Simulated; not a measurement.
Kinetic energies: the exact non-interacting value of the Kohn-Sham orbitals and orbital-free approximations, as 100 (|E| - |E exact|)/|E exact|, negative where the magnitude is too small. Species: Mn [Ar] 3d5 4s2; In21+ [Ar] 3d10; Bi [Hg] 6p3. Calculated with a radial shooting solver on a logarithmic mesh with Libxc functionals: non-relativistic Kohn-Sham, exchange-only PBE, spin-polarised, spherical densities, point nucleus. Every spin shell is full or empty, so the densities are truly spherical. Functionals are evaluated on that one density, not self-consistently.

| functional | Mn | In21+ | Bi |
|---|---|---|---|
| exact (hartree) | 1149.72 | 5551.51 | 20094.2 |
| Thomas-Fermi | -6.63 | -5.36 | -4.55 |
| von Weizsacker | -47.28 | -56.46 | -65.04 |
| TF + vW | +46.09 | +38.18 | +30.41 |
| TF + vW/9 | -0.77 | -0.52 | -0.67 |
| TF + vW/5 | +3.91 | +3.35 | +2.44 |
| APBEK | +0.08 | +0.26 | +0.05 |
| Perdew 92 | -0.76 | -0.51 | -0.66 |
| Thakkar | -0.39 | -0.40 | -0.78 |
| Pearson | -1.34 | -0.88 | -0.82 |
| PG1 | +20.27 | +16.32 | +12.23 |
| DePristo-Kress | -0.10 | +0.06 | -0.19 |

Timing: 3 timed runs behind this needed 0.16 to 0.34 s of wall time each, on one thread (processor not recorded).
